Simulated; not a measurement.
Consider the ligand exchange at the In–N bond: `O=C=[N][InH][Cl]` + `CC(C)N` → `CC(C)[NH][InH][Cl]` + `N=C=O`.

Calculated with an electronic-structure code (gas phase, PBE0-D4/def2-TZVP geometries, no zero-point term in ΔE). CBS: MP2 limit from def2 TZ/QZ plus the TZ coupled-cluster correction, frozen cores. This one scheme is used for every species. Functionals use def2-TZVPP. B3LYP here is the variant with VWN-RPA as its local correlation; programs differ in this. def2 core potentials past Kr. For In outer-core shells are correlated without core-valence functions, which leaves a few kJ/mol of doubt a bond. Each species was taken in one conformer, which may not be the lowest.

`O=C=[N][InH][Cl]`:

```xyz
6

O    -2.460   -1.002    0.992
C    -1.324   -0.763    0.882
N    -0.138   -0.556    0.834
In    1.129    0.423   -0.397
Cl   -0.003    1.395   -2.167
H     2.795    0.503   -0.143
```

`CC(C)N`:

```xyz
13

C     1.372   -0.210   -0.029
C    -0.128   -0.281    0.187
C    -0.708    1.087    0.495
N    -0.754   -0.796   -1.025
H     1.787   -1.198   -0.248
H     1.600    0.447   -0.872
H     1.878    0.174    0.861
H    -0.313   -0.931    1.059
H    -0.261    1.507    1.399
H    -1.789    1.031    0.653
H    -0.523    1.770   -0.338
H    -0.404   -1.721   -1.241
H    -1.756   -0.879   -0.901
```

`CC(C)[NH][InH][Cl]`:

Cartesian coordinates in Å:
```
C -0.906 -0.832 0.834
C 0.184 -0.740 -0.214
C -0.406 -0.769 -1.618
N 0.993 0.442 -0.004
In 0.735 1.984 1.228
Cl 2.415 3.532 0.696
H -0.487 -0.844 1.844
H -1.495 -1.742 0.706
H -1.593 0.019 0.753
H 0.822 -1.631 -0.102
H 0.380 -0.696 -2.373
H -1.089 0.074 -1.760
H -0.957 -1.697 -1.796
H 1.722 0.555 -0.693
H -0.318 2.344 2.499
```

`N=C=O`:

Cartesian coordinates in Å:
```
N 0.110 -0.463 0.600
C -0.199 0.057 -0.446
O -0.560 0.435 -1.482
H 0.648 -0.029 1.328
```

```csv
level,ΔE (eV)
B3LYP-D4,0.47
B2PLYP,0.52
r2SCAN,0.47
SCS-MP2/def2-TZVPP,0.52
MP2/def2-QZVPP,0.45
HF/CBS(def2),0.82
MP2/CBS(def2),0.44
CCSD/CBS(def2),0.50
```

Problem. What does CCSD(T)/CBS give? (An estimate is asked.)

Solution. The program gave: +0.46 eV. The listed levels differ from it by 0.01, 0.06, 0.01, 0.06, -0.01, 0.36, -0.02, 0.04 eV.

Largest T1 diagnostic among the species: 0.018.

The D4 term adds −0.07 eV with B3LYP and −0.04 eV with PBE0; it sums over pairs of atoms, weighted by their polarisabilities, and B3LYP, whose exchange is more repulsive, gets the larger term. From PBE to PBE0 (25 % exact exchange), in def2-TZVPP and without D4, ΔE moves by +0.08 eV.

CCSD(T)/CBS has its own doubt, a few kJ/mol and more with outer-core shells, so smaller differences from it don't rank the levels.

Wall-clock times of runs on species here (4 to 15 atoms): PBE0-D4/def2-TZVPP single point (4 runs), 1.1 to 12 s each on 2 to 4 threads, plus one NVIDIA H100 GPU for one of the runs; B3LYP-D4/def2-TZVPP single point (4 runs), 1.5 to 10 s each on 2 to 4 threads, plus one NVIDIA H100 GPU for one of the runs; MP2/def2-QZVPP single point (3 runs), 6.5 to 19 s each on 2 to 4 threads, plus one NVIDIA H100 GPU for one of the runs; CCSD(T)/def2-TZVPP single point (4 runs), 3.2 s to 1.7 min each on 2 to 4 threads, plus one NVIDIA H100 GPU for one of the runs; CCSD(T)/def2-QZVPP single point, 28 s on 2 threads; PBE0-D4/def2-TZVP vibrational analysis (3 runs), 16 s to 1.7 min each on 2 to 4 threads. They ran on AMD EPYC 7R13 or Arm Neoverse V2 (where recorded). Some hosts and some GPUs were shared with other jobs. The program was a development build.
